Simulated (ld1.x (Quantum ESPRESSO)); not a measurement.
**uranium (U) PAW: all-electron and pseudo phase curves**

* Element: U
* Generator: ld1.x (Quantum ESPRESSO) 7.5
* Type: PAW
* Functional: PBEsol
* Relativity: fully relativistic
* Frozen core: [Xe] 4f14 5d10
* Valence charge: 14
* Reference configuration: 5f4 6s2 6p6 6d0 7s2 7p0
* Partial waves: 6s (bound): rcut 1.90, rcutus 2.10 bohr; 7s (bound): rcut 1.90, rcutus 2.10 bohr; 6p (bound): rcut 3.20, rcutus 3.85 bohr; 7p (bound, empty): rcut 3.20, rcutus 3.85 bohr; 6d (bound, empty): rcut 2.20, rcutus 2.90 bohr; 6d channel at 2.4 Ry: rcut 2.20, rcutus 2.90 bohr; 5f (bound): rcut 1.35, rcutus 1.80 bohr; 5f channel at 2.85 Ry: rcut 1.35, rcutus 1.80 bohr
* Local potential: all-electron potential smoothed inside 3.65 bohr (lloc = -1)
* Core correction: Bessel-smoothed model core, default radius (core density twice the valence density)
* Augmentation charge: BESSEL, radius 1.20 bohr

Open shells are filled in proportion to 2j + 1 (rel_dist='average').

The phase is arctan(r·u′/u) with u = r·R(r), unwrapped; energies in Ry, scanned from -5 to 5 Ry. A pole is an energy at which the radial function vanishes at the test radius. The pseudo phase is shifted by a multiple of π to meet the all-electron one at the reference energy, and phase errors are pseudo minus all-electron; the curves can meet again beyond the range given. Levels narrower than the energy grid can be missing from the lists of poles.

```json
{"channel": "s", "radius (bohr)": "4.20", "reference energy (Ry)": "-0.29", "poles, all-electron": "0.44, 4.04", "poles, pseudo": "0.44, 3.78", "unbroken range about the reference energy with phases within 0.05 rad": "below 1.7", "phase error 1 Ry above the reference energy (rad)": "-0.001"}
{"channel": "p1/2", "radius (bohr)": "4.20", "reference energy (Ry)": "-0.10", "poles, all-electron": "-2.03, 1.03, 4.81", "poles, pseudo": "-2.03, 1.32, 3.61", "unbroken range about the reference energy with phases within 0.05 rad": "below 1.2", "phase error 1 Ry above the reference energy (rad)": "+0.039"}
{"channel": "p3/2", "radius (bohr)": "4.20", "reference energy (Ry)": "-0.07", "poles, all-electron": "-1.39, 1.44", "poles, pseudo": "-1.39, 1.09, 4.79", "unbroken range about the reference energy with phases within 0.05 rad": "below 0.3", "phase error 1 Ry above the reference energy (rad)": "-0.064"}
{"channel": "d3/2", "radius (bohr)": "4.20", "reference energy (Ry)": "-0.14", "poles, all-electron": "0.14, 2.76", "poles, pseudo": "0.14, 2.76", "unbroken range about the reference energy with phases within 0.05 rad": "below 4.7", "phase error 1 Ry above the reference energy (rad)": "+0.001"}
{"channel": "d5/2", "radius (bohr)": "4.20", "reference energy (Ry)": "-0.11", "poles, all-electron": "0.21, 2.88", "poles, pseudo": "0.21, 2.88", "unbroken range about the reference energy with phases within 0.05 rad": "the whole range", "phase error 1 Ry above the reference energy (rad)": "+0.000"}
{"channel": "f5/2", "radius (bohr)": "4.20", "reference energy (Ry)": "-0.09", "poles, all-electron": "-0.06, 1.92", "poles, pseudo": "-0.06, 1.93", "unbroken range about the reference energy with phases within 0.05 rad": "the whole range", "phase error 1 Ry above the reference energy (rad)": "+0.043"}
{"channel": "f7/2", "radius (bohr)": "4.20", "reference energy (Ry)": "-0.03", "poles, all-electron": "0.00, 1.95", "poles, pseudo": "0.00, 1.96", "unbroken range about the reference energy with phases within 0.05 rad": "the whole range", "phase error 1 Ry above the reference energy (rad)": "+0.036"}
```

The ghost test of this file was not conclusive.

Phases in the d5/2 channel:

```tsv
E (Ry)	all-electron	pseudo
-5.00	1.463	1.463
-4.48	1.457	1.457
-3.96	1.449	1.449
-3.44	1.440	1.440
-2.92	1.429	1.429
-2.40	1.413	1.413
-1.88	1.391	1.391
-1.36	1.354	1.354
-0.84	1.277	1.277
-0.32	0.843	0.843
0.20	-1.565	-1.565
0.72	-1.835	-1.835
1.24	-2.704	-2.702
1.76	-4.398	-4.398
2.28	-4.618	-4.618
2.80	-4.703	-4.703
3.32	-4.764	-4.764
3.84	-4.836	-4.836
4.36	-5.001	-4.998
4.88	-6.491	-6.452
```

Run time: the calculation behind this took 3 s on one thread (processor not recorded).
